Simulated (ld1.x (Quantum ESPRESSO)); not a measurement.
**Pseudopotential generation for Ru: TM, revPBE, fully relativistic.**

| Item | Value |
| --- | --- |
| Element | Ru (Z = 44) |
| Generator | ld1.x (Quantum ESPRESSO) 7.5 |
| Type | norm-conserving Troullier–Martins (Kleinman–Bylander form) |
| Functional | revPBE |
| Relativity | fully relativistic |
| Frozen core | [Kr] |
| Valence charge | 8 |
| Reference configuration | 4d7 5s1 5p0 |
| Partial waves | 5s (bound): rc 2.05 bohr; 4d (bound): rc 1.75 bohr; 5p (bound, empty): rc 2.95 bohr |
| Local potential | the p channel |
| Core correction | none |

Open shells are filled in proportion to 2j + 1 (rel_dist='average').

All-electron outer shells of the reference configuration (revPBE, scalar-relativistic, ld1.x):

```tsv
shell	level (eV)	outermost node (bohr)	outermost maximum (bohr)
4s	-76.31	0.48	0.92
4p	-46.36	0.49	0.98
4d	-5.14	0.48	1.21
5s	-4.14	1.24	2.73
5p	-0.88	1.41	4.02
```

Q: Does the generator finish with these settings?

A: Yes, a potential is produced.

Q: Estimate the cutoffs (Ry, on a coarse ladder) from which the occupation-weighted sum of valence levels, in a spherical-Bessel basis at the reference potential, stays within 10 and 1 mRy of its value at 400 Ry.

A: 50 Ry and 60 Ry.

Q: Does the potential have ghost states?

A: No extra level below or beside the all-electron valence levels (s, d3/2, d5/2, p1/2, p3/2, f tested).

Q: Which valence shell sets the plane-wave cutoff?

A: 4d: its level needs 50 Ry to come within 1 mRy, against 30 Ry for 5s.

Q: Tests: 4d7 5s0 5p0; 4d6 5s0 5p0; 4d5 5s0 5p0; 4d7 5s0 5p1; 4d7 5s0.5 5p0; 4d6 5s1 5p1; 4d7.5 5s0.5 5p0. Which has the largest error in its energy relative to the reference configuration, and how large is it?

A: 4d5 5s0 5p0, with -643 meV (all-electron minus pseudo) on +55.81 eV.

The calculation behind this needed 2.9 s of wall time on one thread (processor not recorded).
